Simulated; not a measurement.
Reactions of `S[SiH2]Cl`.

Isolated molecules relaxed with PBE0-D4/def2-TZVP; ΔE leaves out vibrations. CCSD(T)/CBS adds triple-zeta CCSD(T) − MP2 to the extrapolated MP2 energy (def2 sets, frozen cores). This one scheme is used for every species. DFT in def2-TZVPP. For Ge outer-core shells are correlated without core-valence functions, which leaves a few kJ/mol of doubt a bond. Scalar relativity is left out up to krypton. Each species was taken in one conformer, which may not be the lowest.

```tsv
reaction	B2PLYP (kcal/mol)	r2SCAN-D4 (kcal/mol)	HF/CBS(def2) (kcal/mol)
`S[SiH2]Cl` + `CNC(C)C` → `CC(C)N(C)[SiH2]Cl` + H₂S	-0.7	-0.4	0.2
`S[SiH2]Cl` + `F[SiH](Cl)C#[C][GeH3]` → `F[SiH](Cl)C#C[SiH2]Cl` + `[SH][GeH3]`	0.0	0.1	-1.0
`S[SiH2]Cl` + CH₃OH → `CO[SiH2]S` + HCl	0.4	1.2	-0.3
`S[SiH2]Cl` + `O[SiH2][SiH]1CO1` → `Cl[SiH2][SiH]1CO1` + `O[SiH2]S`	-2.5	-2.0	-4.0
`S[SiH2]Cl` + `N[SiH3]` → `[SiH3]N[SiH2]S` + HCl	7.7	8.0	8.0
`S[SiH2]Cl` + `ClC[SiH2][GeH3]` → `S[SiH2][SiH2][GeH3]` + `ClCCl`	37.0	35.6	40.5
`S[SiH2]Cl` + `OC/C=C(/S)Cl` → `OC[SiH](S)Cl` + `C=C(S)Cl`	-4.7	-5.3	-3.6
`S[SiH2]Cl` + `COC([SiH3])=S` → `CO[SiH](S)Cl` + `[SiH3]C=S`	-28.2	-24.7	-33.8
`S[SiH2]Cl` + `[NH2][AlH][CH2][SiH3]` → `[NH2][AlH][CH2][SiH2]Cl` + `[SiH3]S`	-1.5	-1.5	-1.8
`S[SiH2]Cl` + `O=CCOCO` → `OCO[SiH2]S` + `O=CCCl`	-2.4	-1.4	-2.0
```

Question: Give the CCSD(T)/CBS values in the same order. (Estimate.)

Answer: Computed: -1.8, 0.8, 0.7, -2.4, 6.8, 36.7, -5.1, -30.0, -1.8, -2.8 kcal/mol.

Largest T1 diagnostic: 0.017, for `COC([SiH3])=S`.

Wall-clock times of runs on species here (2 to 19 atoms): PBE0-D4/def2-TZVPP single point (30 runs), 0.2 to 10 s each on 2 to 4 threads, plus one NVIDIA H100 GPU for 2 of the runs; PBE0-D4/def2-TZVP vibrational analysis (19 runs), 1.5 s to 3.5 min each on 2 to 4 threads, plus one NVIDIA H100 GPU for 4 of the runs. They ran on various AMD EPYC, Arm Neoverse and Intel Xeon processors (where recorded). Some hosts and some GPUs were shared, and the program was a development build.
